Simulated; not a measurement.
Species: neutral polonium. Configuration: [Hg] 6p4. Method: scalar-relativistic Kohn-Sham, exchange-only PBE, spin-polarised, spherical densities, finite nucleus; open shells are filled with parallel spins first (spin-orbit coupling, left out, can overturn this in heavy ions); Fermi nuclear charge, rms radius 5.5628 fm; computed with a radial shooting solver on a logarithmic mesh with Libxc functionals.

Unscreened Slater integrals over Kohn-Sham orbitals (hartree). They are taken over the spin-up orbitals.

integral      value
F0(6p,6p)   0.31782
F2(6p,6p)   0.16851
F0(6p,6s)   0.36151
G1(6p,6s)   0.21307
F0(6p,5d)   0.40002
F2(6p,5d)   0.11643
G1(6p,5d)  0.041576
G3(6p,5d)  0.035470
F0(6s,6s)   0.43561
F0(6s,5d)   0.51947
G2(6s,5d)   0.10210
F0(5d,5d)   0.76510
F2(5d,5d)   0.40092
F4(5d,5d)   0.26869

Derived for the open shells (J is the average intra-shell exchange parameter used in DFT+U). 6p: J = F2/5 = 0.03370 hartree.

Cost: the run behind this took 0.4 s (wall time) on one thread (processor not recorded).
